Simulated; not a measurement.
Cm, configuration [Rn] 5f(up 5.5, down 1.5) 6d(up 0.5, down 0.5) 7s2 (fractional occupations, a model configuration).

All-electron calculation, scalar-relativistic Kohn-Sham, PBE, spin-polarised, spherical densities, finite nucleus; Fermi nuclear charge, rms radius 5.8153 fm. Program: a radial shooting solver on a logarithmic mesh with Libxc functionals.

Energy parts (eV):
total: -848976.79
kinetic: 1015877.72
electron-nucleus: -2164760.05
Hartree: 313776.52
exchange-correlation: -13870.98

Orbitals (lengths in bohr, moments of r in powers of bohr; <r^-3> diverges for s and p1/2; r(90%) holds 90 % of the orbital's charge):
| orbital | occ. | eigenvalue (eV) | <r^-3> | <r^2> | r(90%) | <r^4> |
|---|---|---|---|---|---|---|
| 1s up | 1 | -128702.3 | - | 0.0002317 | 0.0238 | 1.558e-07 |
| 1s down | 1 | -128702.3 | - | 0.0002317 | 0.0238 | 1.558e-07 |
| 2s up | 1 | -24469.64 | - | 0.003441 | 0.0841 | 0.00002087 |
| 2s down | 1 | -24469.62 | - | 0.003441 | 0.0841 | 0.00002087 |
| 2p up | 3 | -20025.84 | 57040 | 0.003149 | 0.0830 | 0.00001985 |
| 2p down | 3 | -20025.83 | 57040 | 0.003149 | 0.0830 | 0.00001985 |
| 3s up | 1 | -6266.246 | - | 0.02205 | 0.204 | 0.0007340 |
| 3s down | 1 | -6265.771 | - | 0.02205 | 0.204 | 0.0007339 |
| 3p up | 3 | -5044.622 | 14070 | 0.02404 | 0.215 | 0.0009044 |
| 3p down | 3 | -5044.122 | 14070 | 0.02404 | 0.215 | 0.0009043 |
| 3d up | 5 | -4050.335 | 1502 | 0.02010 | 0.203 | 0.0007024 |
| 3d down | 5 | -4049.943 | 1502 | 0.02010 | 0.203 | 0.0007023 |
| 4s up | 1 | -1639.018 | - | 0.1008 | 0.427 | 0.01450 |
| 4s down | 1 | -1638.714 | - | 0.1008 | 0.427 | 0.01450 |
| 4p up | 3 | -1240.433 | 3785 | 0.1189 | 0.467 | 0.02056 |
| 4p down | 3 | -1240.183 | 3784 | 0.1189 | 0.467 | 0.02055 |
| 4d up | 5 | -862.3056 | 371.4 | 0.1291 | 0.495 | 0.02550 |
| 4d down | 5 | -862.0271 | 371.3 | 0.1290 | 0.495 | 0.02547 |
| 4f up | 7 | -470.4427 | 84.54 | 0.1250 | 0.505 | 0.02741 |
| 4f down | 7 | -469.9910 | 84.54 | 0.1249 | 0.504 | 0.02734 |
| 5s up | 1 | -374.0172 | - | 0.4211 | 0.865 | 0.2477 |
| 5s down | 1 | -372.5205 | - | 0.4198 | 0.864 | 0.2461 |
| 5p up | 3 | -248.3237 | 937.7 | 0.5386 | 0.984 | 0.4127 |
| 5p down | 3 | -246.3716 | 943.5 | 0.5366 | 0.982 | 0.4098 |
| 5d up | 5 | -122.0603 | 76.42 | 0.7355 | 1.17 | 0.8129 |
| 5d down | 5 | -119.7086 | 76.99 | 0.7331 | 1.17 | 0.8095 |
| 5f up | 5.5 | -7.8233 | 8.598 | 1.823 | 1.95 | 7.470 |
| 5f down | 1.5 | -5.5196 | 8.388 | 1.962 | 2.03 | 9.501 |
| 6s up | 1 | -56.8545 | - | 2.010 | 1.90 | 5.801 |
| 6s down | 1 | -54.6454 | - | 2.038 | 1.92 | 5.990 |
| 6p up | 3 | -26.6769 | 150.3 | 3.151 | 2.42 | 15.01 |
| 6p down | 3 | -25.0920 | 144.2 | 3.243 | 2.46 | 16.04 |
| 6d up | 0.5 | -2.2415 | 4.313 | 11.76 | 5.01 | 293.1 |
| 6d down | 0.5 | -1.7827 | 3.610 | 13.76 | 5.46 | 417.6 |
| 7s up | 1 | -4.6215 | - | 16.32 | 5.58 | 419.9 |
| 7s down | 1 | -4.4145 | - | 17.08 | 5.72 | 461.7 |

The highest occupied level is 6d down at -1.783 eV. Spin moment in Bohr magnetons: 4. The density falls to 0.001 e/bohr^3 at r = 5.22 bohr.

The calculation behind this needed 0.48 s on one thread (processor not recorded).
